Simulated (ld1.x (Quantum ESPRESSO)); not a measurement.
Pseudopotential generation for copper: TM, PBE, fully relativistic.

Input for ld1.x (Quantum ESPRESSO) 7.5:

```
&input
   title='Cu', zed=29., rel=2, dft='PBE', iswitch=3,
   config='[Ar] 3d10 4s1 4p0', rel_dist='average',
   nld=5, rlderiv=2.70, eminld=-7.0, emaxld=5.0, deld=0.02
 /
 &inputp
   pseudotype=2, tm=.true., lloc=0,
   nlcc=.false.,
   file_pseudopw='Cu.UPF', file_wfcaegen='ae.wfc', file_wfcncgen='nc.wfc', file_beta='beta', file_chi='chi'
 /
3
3P  2  1   6.00   0.00  0.65  0.65  0.0
3D  3  2  10.00   0.00  1.00  1.00  0.0
4S  1  0   1.00   0.00  2.50  2.50  0.0
 &test
   configts(1)='3p6 3d10 4s1 4p0'
 /
```

Command:

```bash
ld1.x < Cu.in > Cu.out
```

Resulting log (shortened: banner, matrices, multipoles, cross overlaps and the repeated all-electron block are left out):

```
Program LD1 v.7.5
     --------------------------- All-electron run ----------------------------

     Cu
     dirac relativistic calculation

     atomic number is 29.00
     dft =PBE   lsd =0 sic =0 latt =0  beta=0.20 tr2=1.0E-14
     Exchange-correlation= PBE
                           (   1   4   3   4   0   0   0)
     mesh =1199 r(mesh) = 100.25372 a.u. xmin = -7.00 dx = 0.01250
     1 Ry =  13.60569312 eV, c = 137.03599908

     n l j   nl                  e(Ry)          e(Ha)          e(eV)
     Spin orbit split results
     1 0 0.5 1S 1( 2.00)      -650.3833      -325.1917     -8848.9156
     2 0 0.5 2S 1( 2.00)       -78.0636       -39.0318     -1062.1091
     2 1 0.5 2P 1( 2.00)       -68.3826       -34.1913      -930.3927
     2 1 1.5 2P 1( 4.00)       -66.8762       -33.4381      -909.8964
     3 0 0.5 3S 1( 2.00)        -8.4283        -4.2141      -114.6725
     3 1 0.5 3P 1( 2.00)        -5.4286        -2.7143       -73.8603
     3 1 1.5 3P 1( 4.00)        -5.2390        -2.6195       -71.2798
     3 2 1.5 3D 1( 4.00)        -0.3824        -0.1912        -5.2022
     3 2 2.5 3D 1( 6.00)        -0.3625        -0.1813        -4.9322
     4 0 0.5 4S 1( 1.00)        -0.3388        -0.1694        -4.6097
     4 1 0.5 4P 1( 0.00)        -0.0530        -0.0265        -0.7210
     4 1 1.5 4P 1( 0.00)        -0.0504        -0.0252        -0.6863
     Averaged results
     1 0     1S 1( 2.00)      -650.3833      -325.1917     -8848.9156
     2 0     2S 1( 2.00)       -78.0636       -39.0318     -1062.1091
     2 1     2P 1( 6.00)       -67.3783       -33.6892      -916.7285
     3 0     3S 1( 2.00)        -8.4283        -4.2141      -114.6725
     3 1     3P 1( 6.00)        -5.3022        -2.6511       -72.1400
     3 2     3D 1(10.00)        -0.3704        -0.1852        -5.0402
     4 0     4S 1( 1.00)        -0.3388        -0.1694        -4.6097
     4 1     4P 1( 0.00)        -0.0513        -0.0256        -0.6979

     final scf error:  5.6E-15 reached in  41 iterations

     Etot =   -3309.806908 Ry,   -1654.903454 Ha,  -45032.217090 eV

     Ekin =    3367.178104 Ry,    1683.589052 Ha,   45812.791976 eV
     Encl =   -7978.191599 Ry,   -3989.095799 Ha, -108548.826567 eV
     Eh   =    1436.386925 Ry,     718.193463 Ha,   19543.039713 eV
     Exc  =    -135.180339 Ry,     -67.590170 Ha,   -1839.222211 eV

     normalization and overlap integrals

     s(1S/1S) =  1.000000  <r> =   0.0521  <r2> =    0.0037  r(max) =   0.0341
     s(2S/2S) =  1.000000  <r> =   0.2350  <r2> =    0.0652  r(max) =   0.1960
     s(2P/2P) =  1.000000  <r> =   0.2041  <r2> =    0.0512  r(max) =   0.1565
     s(2P/2P) =  1.000000  <r> =   0.2074  <r2> =    0.0528  r(max) =   0.1585
     s(3S/3S) =  1.000000  <r> =   0.7118  <r2> =    0.5863  r(max) =   0.6112
     s(3P/3P) =  1.000000  <r> =   0.7421  <r2> =    0.6523  r(max) =   0.6112
     s(3P/3P) =  1.000000  <r> =   0.7530  <r2> =    0.6715  r(max) =   0.6189
     s(3D/3D) =  1.000000  <r> =   1.0397  <r2> =    1.5488  r(max) =   0.6036
     s(3D/3D) =  1.000000  <r> =   1.0528  <r2> =    1.5951  r(max) =   0.6036
     s(4S/4S) =  1.000000  <r> =   2.9363  <r2> =   10.2164  r(max) =   2.2710
     s(4P/4P) =  1.000000  <r> =   5.1181  <r2> =   32.6442  r(max) =   3.6064
     s(4P/4P) =  1.000000  <r> =   5.2119  <r2> =   33.8482  r(max) =   3.6977

     ------------------------ End of All-electron run ------------------------

     --------------------- Generating NC pseudopotential ---------------------

      Generating local pot.: lloc=0, matching radius rcloc =   2.5000

     Fully relativistic calculation: |psi|^2

     Wfc 3P LC norm =  0.99959276 SC norm =  0.00040724 missing  0.00000000

     Wfc 3P LC norm =  0.99960202 SC norm =  0.00039798 missing  0.00000000

     Wfc 3D LC norm =  0.99975171 SC norm =  0.00024829 missing  0.00000001

     Wfc 3D LC norm =  0.99975514 SC norm =  0.00024413 missing  0.00000073

      Wfc   3P  rcut= 0.643  Using Troullier-Martins method

      Wfc   3P  rcut= 0.643  Using Troullier-Martins method

      Wfc   3D  rcut= 1.008  Using Troullier-Martins method

      Wfc   3D  rcut= 1.008  Using Troullier-Martins method

     ------------------- End of pseudopotential generation -------------------

     Computing logarithmic derivative in   2.68847

       Warning: n=2, l=1 expected 0 nodes, found 1
       Setting wfc to zero for this iteration
       (This warning will only be printed once per wavefunction)

     Message from routine run_pseudo:
     Warning: convergence not achieved
     Computing logarithmic derivative in   2.68847
     Computing the partial wave expansion
       no projector for channel:   0
     R is outside the sphere for l=    1 j= 0.50
     R is outside the sphere for l=    1 j= 1.50
     R is outside the sphere for l=    2 j= 1.50
     R is outside the sphere for l=    2 j= 2.50

     ---------------------- Testing the pseudopotential ----------------------

     Cu
     dirac relativistic calculation

     atomic number is 29.00   valence charge is 17.00
     dft =PBE   lsd =0 sic =0 latt =0  beta=0.20 tr2=1.0E-14
     mesh =1199 r(mesh) = 100.25372 xmin = -7.00 dx = 0.01250

     n l  j  nl             e AE (Ry)       e PS (Ry)    De AE-PS (Ry)
     2 1 0.5 3P   1( 2.00)       -5.42864       -5.42827       -0.00036
     2 1 1.5 3P   1( 4.00)       -5.23897       -5.23946        0.00049
     3 2 1.5 3D   1( 4.00)       -0.38235       -0.38228       -0.00007
     3 2 2.5 3D   1( 6.00)       -0.36251       -0.36256        0.00005
     1 0 0.5 4S   1( 1.00)       -0.33881       -0.33881        0.00000
     3 1 0.5 4P   1( 0.00)       -0.05300       -0.03154       -0.02146  !
     3 1 1.5 4P   1( 0.00)       -0.05044       -0.03074       -0.01971  !

     eps = 2.2E-11  iter =201

     Etot =   -3309.806908 Ry,   -1654.903454 Ha,  -45032.217090 eV
     Etotps =  -297.876482 Ry,    -148.938241 Ha,   -4052.816007 eV

     Ekin =     222.808798 Ry,     111.404399 Ha,    3031.468126 eV
     Encl =    -488.588449 Ry,    -244.294225 Ha,   -6647.584501 eV
     Ehrt =     271.587738 Ry,     135.793869 Ha,    3695.139413 eV
     Ecxc =     -31.673069 Ry,     -15.836535 Ha,    -430.934059 eV
     Epseu=    -272.011499 Ry,    -136.005750 Ha,   -3700.904986 eV

     ---------------------- End of pseudopotential test ----------------------
```

Generation and configuration tests took about 3.6 s on one core of a shared server CPU.
